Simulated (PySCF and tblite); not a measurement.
Results of a calculation; reference values are marked as such.
3 regioisomers of C₅H₇BrO:

```json
{"isomer": "A", "SMILES": "[Br:1][C@@H:2]1[C@@H:3]2[CH2:4][CH2:5][O:6][C@H:7]12"}
{"isomer": "B", "SMILES": "[Br:1][C@@:2]12[CH2:3][CH2:4][O:5][C@@H:6]1[CH2:7]2"}
{"isomer": "C", "SMILES": "[Br:1][C@@H:2]1[CH2:3][O:4][C@@H:5]2[CH2:6][C@H:7]12"}
```

Protocol: conformer search, at most 5 conformers an isomer, GFN2-xTB geometries, energies PBE0/pcSseg-1 (D3(BJ) added where defined), GIAO shieldings PBE0/pcSseg-1, weights at 298.15 K with GFN2-xTB thermal terms. Programs: PySCF with density fitting and tblite.

(1) What shifts does each isomer give (ppm; of two unlike H on one atom, a is the less shielded)?

Spin–orbit effects of the heavy atoms on shieldings are missing. At a carbon that bears Br the missing effect is some 10 ppm, beside I tens of ppm. Shifts are unscaled: against experiment ¹³C can be off by 15 ppm or more and ¹H by 0.8 ppm. GFN2-xTB leaves a saturated small ring flat here that puckers in reality.

Answers

(1) 
A: ¹H (against TMS): 4.34 (H5a, 1H), 4.22 (H5b, 1H), 3.88 (H7, 1H), 3.06 (H2, 1H), 2.33 (H4a, 1H), 2.25 (H4b, 1H), 1.77 (H3, 1H). ¹³C (against TMS): 75.7 (C5), 66.5 (C7), 49.3 (C2), 31.0 (C4), 25.5 (C3).

B: ¹H (against TMS): 4.24 (H4a, 1H), 3.96 (H6, 1H), 3.61 (H4b, 1H), 2.56 (H3a, 1H), 2.31 (H3b, 1H), 1.38 (H7a, 1H), 0.98 (H7b, 1H). ¹³C (against TMS): 69.9 (C6), 69.5 (C4), 48.9 (C2), 41.7 (C3), 22.4 (C7).

C: ¹H (against TMS): 4.66 (H2, 1H), 4.45 (H3a, 1H), 4.08 (H5, 1H), 3.75 (H3b, 1H), 1.76 (H7, 1H), 1.22 (H6a, 1H), 0.53 (H6b, 1H). ¹³C (against TMS): 76.8 (C3), 66.3 (C5), 65.8 (C2), 25.8 (C7), 12.5 (C6).

The calculation behind this (14 atoms in its input) took 2.4 min of wall time on one thread of AMD EPYC 7B13, with a peak memory of 1 GiB. The host was shared with other jobs, which can slow a run.
